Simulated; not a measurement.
`CCNCO` + `[NH2][GeH2][F]` → `C[NH][GeH2][F]` + `CNCO`  (substitution at a C–C bond)

Program: an electronic-structure code. Geometries: PBE0-D4/def2-TZVP. ΔE: electronic, gas phase. CCSD(T)/CBS adds triple-zeta CCSD(T) − MP2 to the extrapolated MP2 energy (def2 sets, frozen cores). DFT in def2-TZVPP. HSE06 is defined as in plane-wave codes. For Ge outer-core shells are correlated without core-valence functions, which leaves a few kJ/mol of doubt a bond. Scalar relativity is left out up to krypton. One conformer a species, not always the lowest.

```json
{"level": "ωB97M-V", "ΔE (kJ/mol)": "45.5"}
{"level": "HSE06", "ΔE (kJ/mol)": "43.2"}
```

What does CCSD(T)/CBS give? (Estimate.)

Computed: +45.3 kJ/mol. The listed levels differ from it by 0.2, -2.1 kJ/mol.

What do rigid-rotor, harmonic-oscillator terms from PBE0-D4/def2-TZVP frequencies (298.15 K, 1 bar) make of the CCSD(T)/CBS value? (Estimate.)

The calculation gave: ΔZPE = -0.1 kJ/mol, ΔH = +45.9 kJ/mol, ΔS = 6 J/(mol·K), ΔG = +44.0 kJ/mol.

Largest T1 diagnostic among the species: 0.011.

In def2-TZVPP, CCSD(T) changes the Hartree–Fock value by +5.3 kJ/mol (the triples alone add +0.6 kJ/mol) and MP2 changes it by +7.3 kJ/mol. Leaving LDA and LC-ωPBE aside and taking each functional with its dispersion term where it has one, the values, not all of them listed here, spread over 6.7 kJ/mol, from BLYP-D4 to B97M-V. LDA lies +3.5 kJ/mol from PBE without D4.

CCSD(T)/CBS has its own doubt, a few kJ/mol and more with outer-core shells, so smaller differences from it don't rank the levels.

Wall-clock times of runs on species here (7 to 14 atoms): BLYP-D4/def2-TZVPP single point (4 runs), 1.6 to 2.4 s each on 2 to 4 threads; CCSD(T)/def2-TZVPP single point (4 runs), 4.3 s to 4.4 min each on 2 to 4 threads, plus one NVIDIA H100 GPU for one of the runs. They ran on various AMD EPYC and Arm Neoverse processors. The hosts and some GPUs were shared, so the times are rough. The program was a development build.
